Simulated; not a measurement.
Species: Lr XVIII. Configuration: [Hg] 5f6. All-electron calculation, Dirac Kohn-Sham, LB94 model potential, spin-unpolarised, spherical densities, finite nucleus; open shells fill j = l - 1/2 first; Fermi nuclear charge, rms radius 5.95 fm (estimated from 0.836 A^(1/3) + 0.57 fm). Program: a radial shooting solver on a logarithmic mesh with Libxc functionals.

Unscreened Slater integrals over Kohn-Sham orbitals (hartree). Large and small components are both included. Empty in this configuration: 5f7/2.

integral           value
F0(5f5/2,5f5/2)   1.1527
F2(5f5/2,5f5/2)  0.59881
F4(5f5/2,5f5/2)  0.40386
F0(5f5/2,6s1/2)  0.97909
G3(5f5/2,6s1/2)  0.24851
F0(5f5/2,5d5/2)   1.2241
F2(5f5/2,5d5/2)  0.63266
F4(5f5/2,5d5/2)  0.42709
G1(5f5/2,5d5/2)  0.78553
G3(5f5/2,5d5/2)  0.49840
G5(5f5/2,5d5/2)  0.36092
F0(5f5/2,5d3/2)   1.2412
F2(5f5/2,5d3/2)  0.63503
G1(5f5/2,5d3/2)  0.78553
G3(5f5/2,5d3/2)  0.49643
F0(5f5/2,5f7/2)   1.1443
F2(5f5/2,5f7/2)  0.59484
F4(5f5/2,5f7/2)  0.40123
G2(5f5/2,5f7/2)  0.59342
G4(5f5/2,5f7/2)  0.40041
G6(5f5/2,5f7/2)  0.29942
F0(6s1/2,6s1/2)  0.88752
F0(6s1/2,5d5/2)   1.0160
G2(6s1/2,5d5/2)  0.19369
F0(6s1/2,5d3/2)   1.0242
G2(6s1/2,5d3/2)  0.17260
F0(6s1/2,5f7/2)  0.97476
G3(6s1/2,5f7/2)  0.25580
F0(5d5/2,5d5/2)   1.3136
F2(5d5/2,5d5/2)  0.69672
F4(5d5/2,5d5/2)  0.47875
F0(5d5/2,5d3/2)   1.3356
F2(5d5/2,5d3/2)  0.70620
G2(5d5/2,5d3/2)  0.70262
G4(5d5/2,5d3/2)  0.48295
F0(5d5/2,5f7/2)   1.2137
F2(5d5/2,5f7/2)  0.62571
F4(5d5/2,5f7/2)  0.42178
G1(5d5/2,5f7/2)  0.77631
G3(5d5/2,5f7/2)  0.49201
G5(5d5/2,5f7/2)  0.35623
F0(5d3/2,5d3/2)   1.3592
F2(5d3/2,5d3/2)  0.71869
F0(5d3/2,5f7/2)   1.2302
F2(5d3/2,5f7/2)  0.62709
G3(5d3/2,5f7/2)  0.48699
G5(5d3/2,5f7/2)  0.35233
F0(5f7/2,5f7/2)   1.1362
F2(5f7/2,5f7/2)  0.59128
F4(5f7/2,5f7/2)  0.39898
F6(5f7/2,5f7/2)  0.29838

Run time: the run behind this took 0.22 s of wall time on one thread (processor not recorded).
